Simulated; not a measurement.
All-electron atom: Es13+ in [Hg] 5f4 6p2. Calculated with a radial shooting solver on a logarithmic mesh with Libxc functionals: Dirac Kohn-Sham, PBE, spin-unpolarised, spherical densities, finite nucleus; open shells fill j = l - 1/2 first; Fermi nuclear charge, rms radius 5.85 fm (estimated from 0.836 A^(1/3) + 0.57 fm).

Spin-orbit splittings of the eigenvalues, e(l+1/2) - e(l-1/2), with zeta = 2 splitting/(2l+1) and mean radii in bohr:

shell,occ.,splitting (eV),zeta (eV),<r> j=l-1/2,<r> j=l+1/2
2p,6,5549,3699,0.04025,0.05148
3p,6,1303,868.6,0.1229,0.1430
3d,10,252.3,100.9,0.1227,0.1285
4p,6,352.7,235.1,0.2807,0.3190
4d,10,63.03,25.21,0.3129,0.3239
4f,14,17.44,4.982,0.3068,0.3121
5p,6,92.79,61.86,0.5910,0.6666
5d,10,14.45,5.782,0.7185,0.7416
5f,4,2.822,0.8062,0.8808,0.8931
6p,2,24.93,16.62,1.189,1.318
6d,0,3.827,1.531,1.484,1.520

The run behind this took 0.21 s of wall time on one thread (processor not recorded).
